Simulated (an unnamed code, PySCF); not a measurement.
Positional isomers: isobutane hydroxy. Isolated molecules, 0 K electronic values unless said otherwise. One relaxed conformer stands for each flexible species; it need not be the lowest. Strings in code marks are SMILES.

Quantity: electronic energy of isomers of C4H10O relative to `CC(C)(C)O` (C–C–O–H torsion 180°), in kcal/mol.

Level 1: frozen-core CCSD(T)/cc-pVTZ // B3LYP-D3(BJ)/def2-TZVP (unnamed code)
Level 2: PBE-D3(BJ)/def2-TZVP // B3LYP-D3(BJ)/def2-TZVP (PySCF)
Level 3: B3LYP/3-21G // B3LYP-D3(BJ)/def2-TZVP (PySCF)
Level 4: B3LYP/6-31G* // B3LYP-D3(BJ)/def2-TZVP (PySCF)

```json
[
 {"species": "`CC(C)CO` (C–C–C–O torsion 62°, C–C–O–H torsion -69°)", "level 1": "5.92", "level 2": "5.17", "level 3": "6.40", "level 4": "5.08"}
]
```
